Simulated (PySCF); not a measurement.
Isomers of C6H12P2. Method: PBE0-D3(BJ)/def2-SVP geometry optimisation, gas phase (PySCF). One conformer each; no zero-point energy, no entropy. No frequencies were run at this level. Point groups hold within 0.08 Å.

**Question.** Order them by energy at this level, lowest first, and give relative energies in kJ/mol.
A. `[CH2:1]=[P@:2]1([PH2:3])[CH2:4][CH:5]=[C:6]([CH3:7])[CH2:8]1` with C1–P2–P3–H -65° and 29°, C1–P2–C4–C5 -101°, P2–C4–C5–C6 -15°, C5–C6–C8–P2 14°, C1–P2–C8–C6 113°
B. `[CH3:1][P:2]([PH2:3])[C:4]1=[CH:5][CH2:6][CH2:7][CH2:8]1` with C1–P2–P3–H 174° and 81°, C1–P2–C4–C5 124°, C4–C5–C6–C7 -14°, C5–C6–C7–C8 22°, C6–C7–C8–C4 -22°, P2–C4–C8–C7 -162°
C. `[CH3:1][C:2]#[C:3][P:4]([CH2:5][CH3:6])[CH2:7][PH2:8]` with C3–P4–C5–C6 -70°, C3–P4–C7–P8 69°, P4–C7–P8–H 44° and -50°
D. `[CH:1]#[C:2][P:3]([PH2:4])[C:5]([CH3:6])([CH3:7])[CH3:8]` with C2–P3–P4–H -156° and -63°

**Answer.** B (0.0), A (144.8), C (149.0), D (150.1).

As drawn, the lowest has a C=C bond outside aromatic rings, which the highest lacks; the highest has a C≡C bond, which the lowest lacks. Neighbours about 10 kJ/mol apart or less (C=[P@]1(P)CC=C(C)C1 and CC#CP(CC)CP; CC#CP(CC)CP and C#CP(P)C(C)(C)C) can change places with a better method, another conformer or zero-point energy.

| SMILES | E (Eh) | E rel (kJ/mol) | dipole (D) | point group | A, B, C (MHz) |
| --- | --- | --- | --- | --- | --- |
| CP(P)C1=CCCC1 | -917.64740 | 0.0 | 0.97 | C1 | 2477, 905.4, 723.8 |
| C=[P@]1(P)CC=C(C)C1 | -917.59225 | 144.8 | 1.95 | C1 | 2486, 891.2, 855.3 |
| CC#CP(CC)CP | -917.59064 | 149.0 | 1.99 | C1 | 1297, 985.3, 594.9 |
| C#CP(P)C(C)(C)C | -917.59023 | 150.1 | 0.76 | C1 | 1576, 1298, 911.8 |

**Question.** How do the relative energies change in single points at PBE0/pcSseg-1 (no added dispersion term) on the same geometries?

**Answer.** 
| SMILES | PBE0-D3(BJ)/def2-SVP (kJ/mol) | PBE0/pcSseg-1 (kJ/mol) | shift |
| --- | --- | --- | --- |
| CP(P)C1=CCCC1 | 0.0 | 0.0 | 0.0 |
| C=[P@]1(P)CC=C(C)C1 | 144.8 | 141.6 | -3.2 |
| CC#CP(CC)CP | 149.0 | 134.8 | -14.2 |
| C#CP(P)C(C)(C)C | 150.1 | 140.5 | -9.6 |

Each column counts from its own lowest isomer. The lowest isomer stays, but the order above it changes; the largest shift is 14.2 kJ/mol.

Wall times with 20 atoms in the input: PBE0/pcSseg-1 NMR shielding (4 runs), 39 to 56 s each; PBE0-D3(BJ)/def2-SVP geometry optimisation (4 runs), 2 to 2.7 min each. They ran on one thread of Arm Neoverse V1 or Arm Neoverse V2. The times give a sense of scale, and aren't a controlled comparison. The hosts were shared with other jobs.
